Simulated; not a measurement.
The multiplicity was assumed; other spin states weren't computed.

Species: Ti2O4 started as a ring (charge 0, multiplicity 1).

Calculation: PBE-D3(BJ)/def2-SVP. No frequencies were computed at this level.

Input:
```yaml
crystal:
  periodic: [false, false, false]
  atoms:
    - { symbol: Ti, position_ang: [1.328108, 0.004688, -0.049023] }
    - { symbol: Ti, position_ang: [-1.327893, -0.004641, 0.048963] }
    - { symbol: O, position_ang: [-0.005409, 1.270767, 0.004849] }
    - { symbol: O, position_ang: [0.005723, -1.270769, -0.005163] }
    - { symbol: O, position_ang: [2.21158, 0.002325, 1.291246] }
    - { symbol: O, position_ang: [-2.21211, -0.00237, -1.290772] }
basis:
  gaussian: { orbitals: def2-svp }
hamiltonian:
  xc: pbe
  dispersion: d3bj
relax:
  max_steps: 150
```

Output:

```
Functional definition: PBE
1332 factors; their error is unknown
mean field evaluation 1: about -54364.0260 eV, gradient 1.3e2 eV
mean field evaluation 2: about -53402.5737 eV, gradient 6.0e2 eV
mean field evaluation 4: about -54388.2514 eV, gradient 5.8e1 eV
mean field evaluation 8: about -54394.1583 eV, gradient 4.6e-1 eV
mean field evaluation 16: about -54394.1263 eV, gradient 1.4e-2 eV
mean field -54394.12625831 eV, -1998.9472703299 hartree, gradient 1.5e-5 eV, S^2 0.000000; 0 other end points of the search recorded, 0 dependent functions left out
reference -54394.12635092 eV, -1998.9472737333 hartree; 38, 38 occupied and 80, 80 virtual orbitals, 1332 factors
relax step   1: F+E_penalty+E_count = -54394.28850166 eV  Δ(F+E_penalty+E_count) = +0.000e0 eV  max|allowed force component| = 8.584e-1 eV/Å  Δτ_max = 0.0000 Å  (34 SCF iters, accepted)
these checks for a lower state are left out or cut short: starts, cluster_reference, orbital_swaps, neighbouring_geometries, increment
1332 factors; their error is unknown
mean field -54394.15194581 eV, -1998.9482143282 hartree, gradient 1.8e-5 eV, S^2 0.000000; 0 other end points of the search recorded, 0 dependent functions left out
reference -54394.15203831 eV, -1998.9482177274 hartree; 38, 38 occupied and 80, 80 virtual orbitals, 1332 factors
relax step   2: F+E_penalty+E_count = -54394.31318699 eV  Δ(F+E_penalty+E_count) = -2.469e-2 eV  max|allowed force component| = 6.786e-1 eV/Å  Δτ_max = 0.0445 Å  (33 SCF iters, accepted)
these checks for a lower state are left out or cut short: starts, cluster_reference, orbital_swaps, neighbouring_geometries, increment
1332 factors; their error is unknown
mean field evaluation 32: about -54394.2001 eV, gradient 2.8e-2 eV
mean field -54394.16750585 eV, -1998.9487861491 hartree, gradient 1.7e-5 eV, S^2 0.000000; 0 other end points of the search recorded, 0 dependent functions left out
reference -54394.16759809 eV, -1998.9487895387 hartree; 38, 38 occupied and 80, 80 virtual orbitals, 1332 factors
relax step   3: F+E_penalty+E_count = -54394.32898334 eV  Δ(F+E_penalty+E_count) = -1.580e-2 eV  max|allowed force component| = 1.278e-1 eV/Å  Δτ_max = 0.0182 Å  (33 SCF iters, accepted)
these checks for a lower state are left out or cut short: starts, cluster_reference, orbital_swaps, neighbouring_geometries, increment
1332 factors; their error is unknown
mean field -54394.16802196 eV, -1998.9488051156 hartree, gradient 9.5e-6 eV, S^2 0.000000; 0 other end points of the search recorded, 0 dependent functions left out
reference -54394.16811410 eV, -1998.9488085018 hartree; 38, 38 occupied and 80, 80 virtual orbitals, 1332 factors
relax step   4: F+E_penalty+E_count = -54394.32945356 eV  Δ(F+E_penalty+E_count) = -4.702e-4 eV  max|allowed force component| = 2.315e-2 eV/Å  Δτ_max = 0.0022 Å  (28 SCF iters, accepted)
these checks for a lower state are left out or cut short: starts, cluster_reference, orbital_swaps, neighbouring_geometries, increment
1332 factors; their error is unknown
mean field -54394.16806354 eV, -1998.9488066439 hartree, gradient 1.2e-5 eV, S^2 0.000000; 0 other end points of the search recorded, 0 dependent functions left out
reference -54394.16815567 eV, -1998.9488100295 hartree; 38, 38 occupied and 80, 80 virtual orbitals, 1332 factors
relax step   5: F+E_penalty+E_count = -54394.32947980 eV  Δ(F+E_penalty+E_count) = -2.624e-5 eV  max|allowed force component| = 1.136e-3 eV/Å  Δτ_max = 0.0008 Å  (27 SCF iters, accepted)
1332 factors; their error is unknown
mean field evaluation 64: about -54394.1680 eV, gradient 7.3e-2 eV
mean field -54394.16806354 eV, -1998.9488066439 hartree, gradient 1.2e-5 eV, S^2 0.000000; 1 other end points of the search recorded, 0 dependent functions left out
reference -54394.16815567 eV, -1998.9488100295 hartree; 38, 38 occupied and 80, 80 virtual orbitals, 1332 factors
Total energy: -54394.32957193 eV, -1998.9547419675 hartree
Atom 0 at     1.353022     0.005161    -0.056791 Å, force    -0.001056    -0.000149    -0.000021 eV/Å
Atom 1 at    -1.353011    -0.005163     0.056822 Å, force     0.000842     0.000258     0.000068 eV/Å
Atom 2 at    -0.004547     1.249099     0.005202 Å, force     0.000097    -0.001136     0.000115 eV/Å
Atom 3 at     0.004549    -1.249097    -0.005179 Å, force     0.000107     0.001038    -0.000137 eV/Å
Atom 4 at     2.232292     0.002634     1.307223 Å, force    -0.000122     0.000111    -0.000035 eV/Å
Atom 5 at    -2.232306    -0.002634    -1.307177 Å, force     0.000132    -0.000121     0.000010 eV/Å
Dipole moment:     0.000029    -0.000005     0.000001 e Å
```

Cost: very roughly 40 core-seconds.
